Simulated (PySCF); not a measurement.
Positional isomers: azulene fluoro+boryl. Isolated molecules, 0 K electronic values unless said otherwise. One relaxed conformer stands for each flexible species; it need not be the lowest. Strings in code marks are SMILES.

Quantity: electronic energy of isomers of C10H8BF relative to `Bc1ccc2c(F)ccccc1-2`, in kJ/mol.

Level 1: TPSSh-D3(BJ)/def2-TZVP // B3LYP-D3(BJ)/def2-SVP (PySCF)
Level 2: PBE/6-31G* // B3LYP-D3(BJ)/def2-SVP (PySCF)
Level 3: HF/3-21G // B3LYP-D3(BJ)/def2-SVP (PySCF)
Level 4: HF/6-31G* // B3LYP-D3(BJ)/def2-SVP (PySCF)

| species | level 1 | level 2 | level 3 | level 4 |
|---|---|---|---|---|
| `Bc1ccc(F)c2cccc-2c1` | 20.76 | 20.91 | 19.96 | 17.47 |
| `Bc1cc2ccc(F)ccc-2c1` | ___ | 24.81 | 24.63 | 18.76 |
| `Bc1cc2cccc-2ccc1F` | 24.35 | 22.92 | ___ | 21.84 |
| `Bc1ccc(F)cc2cccc1-2` | 53.7 | ___ | 66.1 | 60.0 |
| `Bc1cc(F)c2cccccc1-2` | 17.60 | 17.32 | ___ | ___ |

Q: What belongs in the gaps?

A: 
- `Bc1cc2ccc(F)ccc-2c1`, level 1: 23.92
- `Bc1cc2cccc-2ccc1F`, level 3: 23.07
- `Bc1ccc(F)cc2cccc1-2`, level 2: 56.8
- `Bc1cc(F)c2cccccc1-2`, level 3: 14.54
- `Bc1cc(F)c2cccccc1-2`, level 4: 18.78
